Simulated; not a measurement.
`C[Si](C)(N)N` and `C[Si](C)(N)S` differ in one atom or group.

PBE0-D4/def2-TZVP geometries, multiplicity 1. Each molecule was computed in one conformer, which needn't be the lowest.

```json
{"property": "size of the dipole moment (ωB97M-V/def2-TZVPP) / D", "`C[Si](C)(N)N`": "0.03"}
{"property": "HOMO–LUMO gap (PBE/def2-TZVPP) / eV", "`C[Si](C)(N)N`": "5.56"}
{"property": "HOMO–LUMO gap (B3LYP/def2-TZVPP) / eV", "`C[Si](C)(N)N`": "7.17"}
{"property": "HOMO–LUMO gap (PBE0/def2-TZVPP) / eV", "`C[Si](C)(N)N`": "7.74"}
{"property": "HOMO energy (ωB97M-V/def2-TZVPP) / eV", "`C[Si](C)(N)N`": "-9.23"}
{"property": "HOMO energy (PBE/def2-TZVPP) / eV", "`C[Si](C)(N)N`": "-5.48"}
```

Question: What does the change do to each property? (An estimate is asked.)

Answer: the program gave:
| property | `C[Si](C)(N)S` | shift |
| --- | --- | --- |
| size of the dipole moment (ωB97M-V/def2-TZVPP) / D | 1.23 | 1.20 |
| HOMO–LUMO gap (PBE/def2-TZVPP) / eV | 5.31 | -0.25 |
| HOMO–LUMO gap (B3LYP/def2-TZVPP) / eV | 6.83 | -0.34 |
| HOMO–LUMO gap (PBE0/def2-TZVPP) / eV | 7.38 | -0.36 |
| HOMO energy (ωB97M-V/def2-TZVPP) / eV | -9.16 | 0.07 |
| HOMO energy (PBE/def2-TZVPP) / eV | -5.70 | -0.22 |

With PBE0 the HOMO falls by 0.06 eV and the LUMO falls by 0.42 eV, so the gap narrows by about 0.36 eV. PBE moves the HOMO by -0.22 eV and ωB97M-V by 0.07 eV.

B3LYP here is the variant with VWN-RPA as its local correlation; programs differ in this.

Positive LUMOs are unbound, so they and the gaps depend on the basis.

Wall-clock times of runs on species here (14 to 15 atoms): PBE0-D4/def2-TZVPP single point (2 runs), 2.1 to 4.9 s each; B97M-V/def2-TZVPP single point, 4.4 s; wB97M-V/def2-TZVPP single point (2 runs), 7 to 17 s each; PBE0-D4/def2-TZVP relaxation (2 runs), 29 s to 2.1 min each; PBE0-D4/def2-TZVP vibrational analysis, 2.2 min. They ran on 4 threads of Arm Neoverse V1 or Intel Xeon 6975P-C. The hosts were shared, and the program was a development build.
